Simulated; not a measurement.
The numbers below are computed, except where a source is named.
Exchange energies: the exact (Fock) value of the Kohn-Sham orbitals and density-functional approximations, as 100 (|E| - |E exact|)/|E exact|, negative where the magnitude is too small. Species: No+ [Rn] 5f14 7s1; Ti4+ [Ar]. Level of theory: non-relativistic Kohn-Sham, PBE, spin-polarised, spherical densities, point nucleus (a radial shooting solver on a logarithmic mesh with Libxc functionals). Every spin shell is full or empty, so the densities are truly spherical. Functionals are evaluated on that one density, not self-consistently.

functional            No+      Ti4+
exact (hartree)  -511.626  -39.6727
LDA                 -3.36     -7.29
B88                 +0.09     -0.02
PBE                 -0.29     -0.56
RPBE                -0.19     -0.09
PW91                +0.08     -0.13
AM05                -3.20     -6.45
APBE                +0.24     +0.49
revTPSS             -0.85     -0.60
r2SCAN              -0.21     0.00
Tao-Mo              -0.79     -0.30
TASK                -1.63     -2.86

Run times: of two timed runs behind this, the shorter needed 0.19 s of wall time and the longer 0.53 s, on one thread (processor not recorded).
